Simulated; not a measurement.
Values are calculated unless marked as measured or tabulated.
Problem. Isoelectronic series with 4 electrons, all held in the configuration [He] 2s2, which need not be the ground one along the series. Code: a radial shooting solver on a logarithmic mesh with Libxc functionals. Model: Dirac Kohn-Sham, PBE, spin-unpolarised, spherical densities, finite nucleus; Fermi nuclear charge, rms radius of each element as measured or else 0.836 A^(1/3) + 0.57 fm. Total energies (hartree) and mean radii <r> (bohr) (* marks an orbital that is empty in some or all of the ions):

ion     E (hartree)   2p3/2*   2p1/2*    2s1/2     1s1/2
Cu25+   -1018.25781   0.1847   0.1820   0.2148   0.05180
Se30+   -1415.06642   0.1555   0.1524   0.1806   0.04383
Ru40+   -2417.67342   0.1180   0.1139   0.1360   0.03327
In45+   -3028.47154   0.1052   0.1006   0.1205   0.02957
Xe50+   -3716.43886  0.09484  0.08973   0.1078   0.02654
Pr55+    -4485.4797  0.08627  0.08065  0.09724   0.02399
Gd60+    -5340.1904  0.07906  0.07291  0.08824   0.02182
Tm65+    -6286.2019  0.07290  0.06622  0.08045   0.01993
Au75+    -8479.9688  0.06293  0.05511  0.06758   0.01681
Po80+    -9745.4749  0.05883  0.05041  0.06216   0.01548
Ac85+   -11138.6362  0.05519  0.04613  0.05724   0.01428
Pu90+   -12673.6031  0.05192  0.04221  0.05275   0.01318
Es95+   -14370.9476  0.04898  0.03856  0.04860   0.01216
Rf100+  -16251.9041  0.04631  0.03513  0.04473   0.01120
Mt105+  -18347.9667  0.04388  0.03188  0.04111   0.01030
Fl110+  -20697.4968  0.04165  0.02876  0.03768  0.009448

Estimate the row of W70+.

Solution. E (hartree) -7330.0889; 2p3/2* 0.06758; 2p1/2* 0.06034; 2s1/2 0.07363; 1s1/2 0.01828.

Timing: 17 timed runs behind this needed 0.03 to 0.04 s of wall time each (median 0.04 s), on one thread (processor not recorded).
